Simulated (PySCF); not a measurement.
## [C5H11NO]-: g tensor and hyperfine couplings

Compound: C₅H₁₁NO (charge -1 and doublet state).
Geometry (GFN2-xTB, Å), atoms numbered from 1 in this order:
```
atom  x, y, z in Å
C1     2.085    0.546   -0.240
N2     1.176   -0.254   -1.072
C3     0.296   -1.168   -0.330
O4     0.809   -2.196    0.289
C5    -1.003   -0.547    0.144
C6    -1.601    0.386   -0.908
C7    -0.912    0.199    1.504
H8     2.631   -0.056    0.503
H9     1.503    1.297    0.297
H10    2.817    1.066   -0.873
H11    1.770   -0.863   -1.636
H12   -1.695   -1.386    0.312
H13   -2.541    0.826   -0.560
H14   -0.897    1.184   -1.130
H15   -1.792   -0.159   -1.831
H16   -0.393    1.150    1.392
H17   -0.357   -0.420    2.205
H18   -1.905    0.400    1.921
```

The hyperfine couplings belong to this conformer and change with its torsions.

The species is `[O-][C](C(C)C)NC` [radical] (charge -1).

Method: PySCF 2.14.0, UKS B3LYP, pcH-1 on C H N O, non-relativistic, mean-field spin-orbit, GIAO. Whether the extra electron is bound in the gas phase wasn't checked; a finite basis holds it in any case. A GFN2-xTB geometry isn't a minimum of the functional, and hyperfine couplings can be far from their values at a DFT geometry, by a factor of two or more for some ions and for spin on atoms past the first row. The SCF solution wasn't tested for stability.

| Property | Result |
| --- | --- |
| g1, g2, g3 | 2.00207, 2.00415, 2.00486 |
| g_iso | 2.00369 |
| Form of g | rhombic: the two nearest values differ by 25 % of g3 − g1 |
| ⟨S²⟩ | 0.7539 (exact 0.7500) |
| Total energy | -327.11482 Eh |

Hyperfine couplings atom by atom, in MHz; T1 to T3 are the principal values of the dipolar part:

```tsv
atom	isotope	a_iso	T1	T2	T3	Mulliken spin population
C1	13C	99.3	-3.7	-3.2	6.9	0.04
N2	14N	11.0	-0.8	-0.2	1.0	-0.02
C3	13C	144.6	-53.8	-51.4	105.2	0.58
O4	17O	-33.4	-106.9	51.9	55.0	0.30
C5	13C	-6.9	-2.0	-1.4	3.3	0.00
C6	13C	10.8	-1.5	-0.6	2.1	0.00
C7	13C	70.9	-3.5	-2.9	6.4	0.04
H8	1H	-3.3	-3.8	-1.0	4.8	-0.01
H9	1H	-1.9	-4.1	-1.4	5.6	0.00
H10	1H	1.7	-3.2	-2.7	5.9	0.03
H11	1H	23.0	-5.3	-4.5	9.8	0.01
H12	1H	23.0	-5.2	-3.6	8.8	0.01
H13	1H	-1.3	-1.6	-1.2	2.8	0.00
H14	1H	-1.5	-2.5	-2.2	4.7	0.00
H15	1H	-1.1	-4.0	-1.7	5.7	0.01
H16	1H	-3.0	-3.4	-1.4	4.8	0.00
H17	1H	-1.1	-3.7	-1.0	4.6	-0.01
H18	1H	7.8	-2.8	-2.0	4.8	0.02
```

The largest Mulliken spin populations are on C3 (+0.58) and O4 (+0.30). The angles at C3 add up to 354.9°, so it is nearly planar.

The SMILES `CN[C]([O-])C(C)C` draws the unpaired electron on C3, whose computed spin population is only +0.58.

Under fast tumbling the dipolar parts average out, and these isotropic splittings remain: 1 × 1H (H12, I = 1/2, 2 lines) with 0.82 mT, 1 × 1H (H11, I = 1/2, 2 lines) with 0.82 mT, 1 × 14N (N2, I = 1, 3 lines) with 0.39 mT and 3 × 1H (H8/H9/H10, I = 1/2, 4 lines) with 0.04 mT.

Nuclei that the bonding pattern makes equivalent are averaged, as if the motion that swaps them (rotation, inversion, ring flip) were fast. The three 1H nuclei of mean -1.2 MHz run from -3.3 to 1.7 MHz in the frozen geometry.

The 13C coupling of C3 (144.6 MHz) shows only in satellite lines or after enrichment, since that isotope makes up about 1.07 % of natural carbon.

The 17O coupling of O4 (-33.4 MHz) shows only in satellite lines or after enrichment, since that isotope makes up about 0.038 % of natural oxygen.

Hardware: one thread of an Arm Neoverse V1, shared host with 32 logical CPUs at a one-minute load of 12. Cost: 69 s (grids of density and orbitals included), 1.1 GiB resident at most.
